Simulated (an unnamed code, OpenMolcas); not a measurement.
# OpenMolcas → the unnamed code

This OpenMolcas 26.06 job computes CH2ClNSi (SMILES N#C[SiH2]Cl):

mol.input:
```
* CH2ClNSi Kohn-Sham DFT

&GATEWAY
 BasLib=$CurrDir
 Coord
 6
 angstrom
 N        0.718400      -2.181700       0.871400
 C        0.411500      -1.147500       0.468400
 Si      -0.052400       0.521300      -0.167200
 Cl      -1.890800       0.388400      -1.028300
 H        0.951900       0.912500      -1.173900
 H       -0.096700       1.443000       0.983200
 Basis=def2-SVPD
 Group=NoSym

&SEWARD
 GridInput
 Grid=UltraFine
 End of Grid

&SCF
 KSDFT=revPBE
 Thresholds=1e-10 1e-07 1e-07 1e-05
 PrOrbitals=1 2

&ALASKA
```

```bash
$ export MOLCAS_MEM=1860
$ pymolcas mol.input > mol.log
```

(Basis files named in the input come from the Basis Set Exchange and aren't shown.)

The shape is that of a PBE0-D4/def2-TZVP optimisation.

The shape isn't stationary at this level (largest force 2.8 eV/Å).

It gives a total energy of -843.317625 Eh.

**Question.** Translate the job to the unnamed code as an input file of the program's own, asking for the energy.

**Answer.** One way, which was run:

molecule.yaml:
```yaml
basis:
  gaussian: {orbitals: def2-SVPD}
crystal:
  periodic: [false, false, false]
  atoms:
    - {symbol: "N", position_ang: [0.718400, -2.181700, 0.871400]}
    - {symbol: C, position_ang: [0.411500, -1.147500, 0.468400]}
    - {symbol: Si, position_ang: [-0.052400, 0.521300, -0.167200]}
    - {symbol: Cl, position_ang: [-1.890800, 0.388400, -1.028300]}
    - {symbol: H, position_ang: [0.951900, 0.912500, -1.173900]}
    - {symbol: H, position_ang: [-0.096700, 1.443000, 0.983200]}
total_charge: 0
hamiltonian: {xc: {name: revPBE}}
accuracy: high
output: {orbitals: {seedname: orbitals}}
```

```bash
$ dft run molecule.yaml --threads 1 --pin off --max-ram 3480MiB --events-out events.jsonl --progress --plain --runs-dir runs
```

Its energy is -843.317626 Eh, the same as the first but for the last digit, at most.

Wall time with 6 atoms in the input: unnamed code, 11 s, on one thread of Intel Xeon Platinum 8259CL (Skylake/Cascade Lake). Time covers all that its run computed. The hosts were shared, so the times are rough. The unnamed code was a development build.
